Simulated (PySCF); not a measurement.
An EPR job on `[CH2+][C](OC)[C@H](C)Br` [radical].

Method: UKS B3LYP, def2-TZVP with a decontracted core on Br, pcH-1 on C H O, non-relativistic, mean-field spin-orbit, GIAO (PySCF 2.14.0). Geometry: GFN2-xTB. A driver script takes a list of jobs; this job's settings line and coordinates (Å) are shown.

Command:
```bash
OMP_NUM_THREADS=1 python probes_run.py task.json out
```

Input:
```
{"job": {"kind": "epr", "basis": "pcH-1"}, "charge": 1, "multiplicity": 2}
C      0.189565    -0.713883     1.246327
C      0.160043    -0.185687    -0.016934
O      1.192406     0.081640    -0.772145
C      2.518243    -0.244387    -0.407511
C     -1.151678     0.122513    -0.699259
C     -2.072538     1.065023     0.037755
Br    -1.967383    -1.718303    -0.873648
H      1.111120    -0.891679     1.775203
H     -0.721142    -0.932899     1.774812
H      2.799152     0.216471     0.543603
H      2.649257    -1.328111    -0.329890
H      3.149367     0.142898    -1.206362
H     -0.964102     0.454025    -1.722740
H     -2.304653     0.713779     1.039323
H     -1.592475     2.039643     0.111626
H     -3.002780     1.187903    -0.511572
```

Q: Give the output.

A: 
```
UKS, coarse grid
  cycle   1  E = -2844.96721237  |g| = 1.61e+00
  cycle   2  E = -2844.82827326  |g| = 9.18e-01
  cycle   3  E = -2844.87022777  |g| = 7.48e-01
  cycle   4  E = -2845.05967687  |g| = 1.36e-01
  cycle   5  E = -2845.06363619  |g| = 5.41e-02
  cycle   6  E = -2845.06479856  |g| = 2.46e-02
  cycle   7  E = -2845.06505106  |g| = 5.87e-03
  cycle   8  E = -2845.06507014  |g| = 1.86e-03
  cycle   9  E = -2845.06507112  |g| = 6.48e-04
UKS, final grid
  cycle   1  E = -2845.06503243  |g| = 7.79e-04
  cycle   2  E = -2845.06503198  |g| = 1.26e-03
  cycle   3  E = -2845.06503276  |g| = 1.75e-04
  cycle   4  E = -2845.06503277  |g| = 9.10e-05
  cycle   5  E = -2845.06503278  |g| = 4.03e-05
  cycle   6  E = -2845.06503278  |g| = 1.32e-05
E = -2845.06503278 Eh   <S^2> = 0.7570 (exact 0.7500)
g shifts (ppm)      1          2          3
  rmc          -218       -218       -218
  gc             27         34         31
  oz_so        -194       1975     110809
  total        -380       1798     110633
hyperfine (MHz)  atom isotope    a_iso     a_fc   dipolar eigenvalues
    0   13C      47.66      48.00    -51.81    -51.40    103.21
    1   13C     -16.45     -16.48    -11.64     -4.41     16.05
    2   17O     -17.75     -17.77    -55.53     27.43     28.09
    3   13C      -5.82      -5.82     -0.61     -0.51      1.12
    4   13C      -3.01      -3.60     -1.68     -0.37      2.05
    5   13C       1.09       1.36     -1.22     -0.72      1.94
    6  79Br      73.89      -4.87   -200.70   -182.49    383.19
    7    1H     -41.69     -41.64    -23.72     -3.12     26.84
    8    1H     -41.55     -41.45    -23.30     -3.90     27.20
    9    1H      20.50      20.50     -3.01     -1.35      4.36
   10    1H      20.94      20.95     -2.91     -1.45      4.37
   11    1H      -0.10      -0.09     -2.01     -1.82      3.83
   12    1H       2.24       2.08     -2.67     -0.29      2.96
   13    1H       1.52       1.54     -2.30     -1.44      3.75
   14    1H      -1.19      -1.21     -1.69     -1.24      2.94
   15    1H       4.76       4.67     -1.49     -0.36      1.84
```

rmc, gc and oz_so are the mass-correction, gauge-correction and orbital-Zeeman/spin–orbit parts of the g shift along its three principal axes; a_iso is the isotropic hyperfine coupling and a_fc its Fermi-contact part. Atoms in this output count from 0.

Q: How far is ⟨S²⟩ from the pure-spin value?

A: S = 0.5 gives S(S+1) = 0.75; the run has 0.7570, 0.0070 more.

Q: Get g_iso from the total shifts.

A: Their mean is 37351 ppm; added to g_e = 2.002319 it gives 2.03967.

Summary of the converged run: ⟨S²⟩ 0.757; g_iso 2.0397.

The structure is a single GFN2-xTB conformer in the gas phase; no vibrational or solvent corrections. Scalar relativity, which matters for contact couplings of copper and heavier atoms, is left out.

Q: How long does this job take on one thread of an Arm Neoverse V2, on a shared host? And the peak memory of the process?

A: About 3.8 min (density and orbital grids were written too), with 1.3 GiB resident at the peak, the Python interpreter and its libraries included.
Labels such as C1 count atoms from 1, the log's own numbers from 0.
